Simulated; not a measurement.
SnEtMe3 (C5H14Sn), relaxed as a singlet with RKS r2SCAN-D4/def2-SVP, starting from the GFN2-xTB geometry. Force threshold 0.02 eV/Å.

In the def2 sets Sn takes a core potential; there is no spin–orbit coupling.

Start:

```xyz
20

C     0.127    0.354   -1.757
C     1.424   -0.299   -2.190
C    -0.602   -2.039    0.865
C    -2.164    1.184    0.921
C     1.339    0.860    1.615
Sn   -0.326    0.093    0.399
H     0.163    1.422   -1.966
H    -0.704   -0.058   -2.328
H     1.588   -0.136   -3.255
H     2.270    0.117   -1.650
H     1.400   -1.371   -2.013
H    -0.814   -2.163    1.920
H     0.294   -2.601    0.626
H    -1.429   -2.449    0.297
H    -2.397    1.040    1.969
H    -3.001    0.829    0.332
H    -2.042    2.246    0.740
H     1.072    0.845    2.665
H     1.579    1.879    1.335
H     2.223    0.248    1.476
```

| step | energy (eV) | largest force component (eV/Å) | SCF passes |
| --- | --- | --- | --- |
| 1 | -11239.5278 | 0.801 | 17 |
| 2 | -11239.6198 | 0.201 | 19 |
| 3 | -11239.6331 | 0.102 | 19 |
| 4 (rejected) | -11239.6318 | 0.141 | 19 |
| 5 | -11239.6361 | 0.015 | 20 |

Force components are those of the run's own axes.

End:

```tsv
atom	x (Å)	y (Å)	z (Å)
C1	0.108	0.356	-1.713
C2	1.414	-0.314	-2.135
C3	-0.593	-2.007	0.830
C4	-2.145	1.175	0.917
C5	1.323	0.857	1.570
Sn6	-0.338	0.101	0.402
H7	0.136	1.440	-1.920
H8	-0.746	-0.046	-2.286
H9	1.623	-0.174	-3.210
H10	2.278	0.092	-1.583
H11	1.394	-1.401	-1.950
H12	-0.802	-2.158	1.900
H13	0.321	-2.564	0.573
H14	-1.430	-2.421	0.248
H15	-2.382	1.040	1.983
H16	-2.993	0.806	0.321
H17	-2.021	2.251	0.720
H18	1.094	0.798	2.645
H19	1.530	1.907	1.313
H20	2.230	0.264	1.375
```

By distances, no bond broke or formed. The bond that changes most is C1–Sn6, from 2.22 to 2.18 Å (atoms count from 1).

No frequencies were taken in this run, so the end may be a saddle point.

Run time 13 s (4 threads of Arm Neoverse V2 on a shared host).
